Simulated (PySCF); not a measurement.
A PySCF script (with the pyscf-properties extension) for the NMR shieldings of SMILES N[SiH2]C(=O)[SiH2]C[SiH3], C2H11NOSi3, on a GFN2-xTB geometry:

```python
import basis_set_exchange as bse
import numpy as np
from pyscf import gto, dft
from pyscf.prop import nmr

atoms = """
N    -3.051698    0.715710   -1.067502
Si   -2.523666    0.519909    0.557878
C    -0.728872   -0.164079    0.422513
O    -0.138948   -0.412598    1.460277
Si    0.185969   -0.464093   -1.250572
C     1.958530   -1.006248   -0.878584
Si    3.021566    0.294661    0.017883
H    -3.954720    1.125598   -1.242487
H    -2.859786    0.000805   -1.750391
H    -2.499557    1.856197    1.146183
H    -3.289577   -0.406921    1.402723
H     0.120052    0.772178   -2.032914
H    -0.571313   -1.516144   -1.953598
H     1.925914   -1.902239   -0.258287
H     2.452575   -1.296355   -1.806689
H     4.392203   -0.220538    0.134608
H     2.496323    0.588981    1.345519
H     3.056246    1.521492   -0.787735
"""
names = dict.fromkeys(["N", "Si", "C", "O", "H"], "pcSseg-1")
basis = {el: gto.basis.parse(bse.get_basis(n, elements=[el], fmt="nwchem")) for el, n in names.items()}
mol = gto.M(atom=atoms, basis=basis, charge=0, verbose=0)
mf = dft.RKS(mol, xc="PBE0")
mf.grids.level = 2
mf.grids.alignment = dft.numint.BLKSIZE   # the property module wants whole blocks of grid points
mf.conv_tol = 1e-9
mf.kernel()

calc = nmr.RKS(mf)   # GIAO
C = mf.mo_coeff
Co = C[:, mf.mo_occ > 0]
resp = mf.gen_response(singlet=True, hermi=2)
def vind(x):   # induced exchange potential for any number of trial vectors
    d = np.einsum("pi,xij,qj->xpq", C, 2 * x.reshape(-1, C.shape[1], Co.shape[1]), Co, optimize=True)
    return np.einsum("xpq,pi,qj->xij", resp(d - d.transpose(0, 2, 1)), C, Co, optimize=True).ravel()
mo1, _ = nmr.rhf.solve_mo1(calc, with_cphf=vind)
sigma = calc.kernel(mo1)
for i, s in enumerate(sigma):   # ppm
    print("%2d %-2s %9.2f" % (i, mol.atom_pure_symbol(i), np.trace(s) / 3))
```

Problem. What are the results?

Solution. 
```
 0 N     263.31
 1 Si    412.77
 2 C    -137.51
 3 O    -885.49
 4 Si    409.40
 5 C     204.22
 6 Si    422.74
 7 H      31.15
 8 H      30.70
 9 H      27.28
10 H      27.16
11 H      26.78
12 H      27.00
13 H      31.81
14 H      32.08
15 H      27.61
16 H      27.66
17 H      27.98
```

These numbers come from an equivalent density-fitted implementation of the same equations, which agrees with the script to about 0.01 ppm for H and up to a few tenths of a ppm for heavy atoms, so last digits may differ.

Size and cost of the density-fitted run: 195 basis functions, 72 s wall time on 1 thread of an Intel Xeon, shared host; peak memory 0.91 GiB.
